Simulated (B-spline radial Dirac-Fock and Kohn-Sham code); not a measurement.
## Photoemission from Am at Mg Kα (1253.6 eV), detector at θ = 30°, φ = 0°

System: neutral americium, [Rn] 5f7 7s2. Calculated with an atomic code on a B-spline grid, using Dirac-Hartree-Slater photoionisation with a Latter tail; cross sections with all multipoles, angular parameters from the dipole term and its interference with E2. Thresholds are tabulated edges, those marked * orbital energies of the model. For linearly polarised light dσ/dΩ = σ/(4π) [1 + β P₂(cos θ) + (δ + γ cos²θ) sin θ cos φ], with θ from the polarisation vector and φ the angle between the beam and the projection of the electron momentum on the plane normal to the polarisation. The dipole factor is 1 + βP₂ and the non-dipole term is the rest of the bracket. Open shells are filled statistically over j.

| subshell | threshold (eV) | σ (kb) | β | γ | δ | dipole factor | non-dipole term | dσ/dΩ (kb/sr) |
| --- | --- | --- | --- | --- | --- | --- | --- | --- |
| 4p3/2 | 1165.0 | 138 | -0.22 | -0.28 | 0.206 | 0.861 | -0.004 | 9.39 |
| 4d3/2 | 880.0 | 188 | 0.08 | 0.08 | 0.178 | 1.047 | +0.118 | 17.4 |
| 4d5/2 | 829.0 | 299 | 0.50 | 0.21 | 0.124 | 1.311 | +0.142 | 34.6 |
| 4f5/2 | 461.0 | 530 | 0.77 | -0.04 | 0.032 | 1.480 | +0.002 | 62.6 |
| 4f7/2 | 446.0 | 678 | 0.80 | -0.03 | 0.034 | 1.503 | +0.004 | 81.3 |
| 5s | 365.0 | 13.5 | 1.48 | 0.69 | 0.003 | 1.926 | +0.261 | 2.35 |
| 5p1/2 | 298.0 | 11.1 | 1.08 | 0.65 | 0.012 | 1.675 | +0.250 | 1.70 |
| 5p3/2 | 219.0 | 43.1 | 1.12 | 0.36 | 0.014 | 1.700 | +0.141 | 6.32 |
| 5d3/2 | 116.0 | 45.8 | 0.87 | 0.16 | 0.006 | 1.545 | +0.064 | 5.87 |
| 5d5/2 | 106.0 | 68.8 | 1.17 | 0.12 | 0.004 | 1.734 | +0.048 | 9.76 |
| 5f5/2 | 7.62* | 21.3 | 1.01 | 0.01 | 0.033 | 1.631 | +0.022 | 2.80 |
| 5f7/2 | 6.29* | 26.6 | 1.03 | 0.02 | 0.035 | 1.644 | +0.023 | 3.52 |
| 6s | 54.53* | 3.06 | 1.54 | 0.63 | 0.002 | 1.963 | +0.238 | 0.535 |
| 6p1/2 | 34.60* | 2.16 | 1.24 | 0.63 | -0.005 | 1.777 | +0.234 | 0.345 |
| 6p3/2 | 23.31* | 6.91 | 1.21 | 0.34 | 0.004 | 1.758 | +0.128 | 1.04 |
| 7s | 5.29* | 0.259 | 1.55 | 0.62 | 0.001 | 1.968 | +0.234 | 0.0454 |
